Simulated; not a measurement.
Results of a calculation; reference values are marked as such.
Species: the radium ion Ra2+. Configuration: [Rn]. Code: a radial shooting solver on a logarithmic mesh with Libxc functionals. Model: scalar-relativistic Kohn-Sham, exchange-only PBE, spin-polarised, spherical densities, point nucleus.

Radial electron density D(r) = 4 pi r^2 rho(r):

r (bohr),D(r) (e/bohr)
0.001619,33.12
0.002176,47.15
0.002926,64.83
0.003934,85.16
0.005332,105.8
0.007168,120.7
0.009638,125.4
0.01296,119.1
0.01742,110.9
0.02342,117.6
0.03149,145.4
0.04268,169.9
0.05738,157.5
0.07714,134.7
0.1037,151.1
0.1394,157.7
0.1875,110.2
0.2521,101.1
0.3416,111.1
0.4593,66.06
0.6175,37.11
0.8302,29.61
1.116,16.29
1.501,8.742
2.018,5.332
2.734,1.952
3.676,0.3469
4.943,0.02376
6.645,0.0004378

D(r) has 4 maxima, at r = 0.00933, 0.0451, 0.126, 0.315 bohr, and minima at 0.0186, 0.0797, 0.224 bohr, inside which lie 1.86, 10.88, 30.05 electrons.

The run behind this took 0.35 s of wall time on one thread (processor not recorded).
